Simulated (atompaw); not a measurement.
**Logarithmic derivatives: lead (Pb), PAW (atompaw)**

* Element: Pb
* Generator: atompaw 4.2.0.5
* Type: PAW
* Functional: PBE
* Relativity: scalar-relativistic
* Frozen core: [Xe] 4f14
* Valence charge: 14
* Reference configuration: 5d10 6s2 6p2
* Partial waves: 6s (bound): rc 3.00 bohr; 6s channel at 0.8 Ry: rc 3.00 bohr; 6p (bound): rc 3.00 bohr; 6p channel at 2.95 Ry: rc 3.00 bohr; 5d (bound): rc 3.00 bohr; 5d channel at -0.2 Ry: rc 3.00 bohr
* Local potential: bessel scheme, radius 2.90 bohr
* Core correction: smooth core density matched at 1.65 bohr
* Augmentation charge: besselshape compensation charge, radius 2.20 bohr; PAW radius 3.00 bohr; waves and projectors: custom polynom gramschmidtortho

The phase is arctan(r·u′/u) with u = r·R(r), unwrapped; energies in Ry, scanned from -4 to 5 Ry. A pole is an energy at which the radial function vanishes at the test radius. The pseudo phase is shifted by a multiple of π to meet the all-electron one at the reference energy, and phase errors are pseudo minus all-electron; the curves can meet again beyond the range given. Levels narrower than the energy grid can be missing from the lists of poles.

```
channel  radius (bohr)  reference energy (Ry)  poles, all-electron  poles, pseudo  unbroken range about the reference energy with phases within 0.05 rad  phase error 1 Ry above the reference energy (rad)
      s           3.02                  -0.88                -0.27    -0.27, 4.99                                                              below 2.4                                             -0.000
      p           3.02                  -0.26                 1.06           1.05                                                        the whole range                                             -0.000
      d           3.02                  -1.56          -1.50, 3.21    -1.50, 3.93                                                              below 0.8                                             +0.000
```

Phases in the s channel:

```json
{"E (Ry)": "-4.00", "all-electron": "1.381", "pseudo": "1.381"}
{"E (Ry)": "-3.76", "all-electron": "1.373", "pseudo": "1.373"}
{"E (Ry)": "-3.52", "all-electron": "1.363", "pseudo": "1.363"}
{"E (Ry)": "-3.28", "all-electron": "1.352", "pseudo": "1.351"}
{"E (Ry)": "-3.04", "all-electron": "1.338", "pseudo": "1.338"}
{"E (Ry)": "-2.80", "all-electron": "1.321", "pseudo": "1.321"}
{"E (Ry)": "-2.56", "all-electron": "1.299", "pseudo": "1.299"}
{"E (Ry)": "-2.32", "all-electron": "1.270", "pseudo": "1.270"}
{"E (Ry)": "-2.08", "all-electron": "1.229", "pseudo": "1.229"}
{"E (Ry)": "-1.84", "all-electron": "1.165", "pseudo": "1.165"}
{"E (Ry)": "-1.60", "all-electron": "1.047", "pseudo": "1.047"}
{"E (Ry)": "-1.36", "all-electron": "0.766", "pseudo": "0.766"}
{"E (Ry)": "-1.12", "all-electron": "-0.128", "pseudo": "-0.128"}
{"E (Ry)": "-0.88", "all-electron": "-1.089", "pseudo": "-1.089"}
{"E (Ry)": "-0.64", "all-electron": "-1.398", "pseudo": "-1.398"}
{"E (Ry)": "-0.40", "all-electron": "-1.528", "pseudo": "-1.528"}
{"E (Ry)": "-0.16", "all-electron": "-1.602", "pseudo": "-1.602"}
{"E (Ry)": "0.08", "all-electron": "-1.655", "pseudo": "-1.655"}
{"E (Ry)": "0.32", "all-electron": "-1.699", "pseudo": "-1.699"}
{"E (Ry)": "0.56", "all-electron": "-1.740", "pseudo": "-1.740"}
{"E (Ry)": "0.80", "all-electron": "-1.783", "pseudo": "-1.783"}
{"E (Ry)": "1.04", "all-electron": "-1.833", "pseudo": "-1.833"}
{"E (Ry)": "1.28", "all-electron": "-1.897", "pseudo": "-1.897"}
{"E (Ry)": "1.52", "all-electron": "-1.985", "pseudo": "-1.986"}
{"E (Ry)": "1.76", "all-electron": "-2.123", "pseudo": "-2.126"}
{"E (Ry)": "2.00", "all-electron": "-2.365", "pseudo": "-2.375"}
{"E (Ry)": "2.24", "all-electron": "-2.825", "pseudo": "-2.857"}
{"E (Ry)": "2.48", "all-electron": "-3.486", "pseudo": "-3.536"}
{"E (Ry)": "2.72", "all-electron": "-3.971", "pseudo": "-4.013"}
{"E (Ry)": "2.96", "all-electron": "-4.228", "pseudo": "-4.259"}
{"E (Ry)": "3.20", "all-electron": "-4.369", "pseudo": "-4.396"}
{"E (Ry)": "3.44", "all-electron": "-4.457", "pseudo": "-4.482"}
{"E (Ry)": "3.68", "all-electron": "-4.517", "pseudo": "-4.541"}
{"E (Ry)": "3.92", "all-electron": "-4.560", "pseudo": "-4.585"}
{"E (Ry)": "4.16", "all-electron": "-4.594", "pseudo": "-4.620"}
{"E (Ry)": "4.40", "all-electron": "-4.620", "pseudo": "-4.649"}
{"E (Ry)": "4.64", "all-electron": "-4.643", "pseudo": "-4.676"}
{"E (Ry)": "4.88", "all-electron": "-4.661", "pseudo": "-4.701"}
```

Run time: the atompaw run behind this took 13 s of wall time on one thread (processor not recorded).
